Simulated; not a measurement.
System: GaH, net charge 0, singlet state. SMILES: [GaH]
Geometry: optimised at B3LYP-D3(BJ)/def2-TZVP.

Quantity: vertical triplet-singlet gap (E(triplet) - E(singlet); each state is the SCF solution reached for its spin), in eV. Correlated levels leave the core frozen; radicals and triplets are spin-unrestricted; no spin-orbit term is included. Frozen are the shells of the preceding noble gas and the d and f shells that filled before the atom's block. Non-relativistic. Basis-set limits of correlation are two-point, X^-3; Hartree-Fock from the larger set. [CCSD(T)-MP2]/basis is that difference in the basis named.

```
level                                                          program  vertical triplet-singlet gap (eV)  minus last row
-------------------------------------------------------------  -------  ---------------------------------  --------------
RI-MP2/aug-cc-pVQZ                                             unnamed                               1.95           -0.10
SCS-MP2/def2-SVPD                                              unnamed                               2.02           -0.03
CCSD/aug-cc-pVDZ                                               unnamed                               2.04           -0.01
CCSD(T)/aug-cc-pVTZ                                            unnamed                               2.04           -0.01
RI-MP2/CBS(def2-TZVPPD,def2-QZVPPD)+[CCSD(T)-MP2]/def2-TZVPPD  unnamed                               2.08            0.03
CCSD(T)/CBS(def2-TZVPPD,def2-QZVPPD)                           unnamed                               2.05            0.00
CCSD(T)/CBS(aug-cc-pVTZ,aug-cc-pVQZ)                           unnamed                               2.05            0.00
```
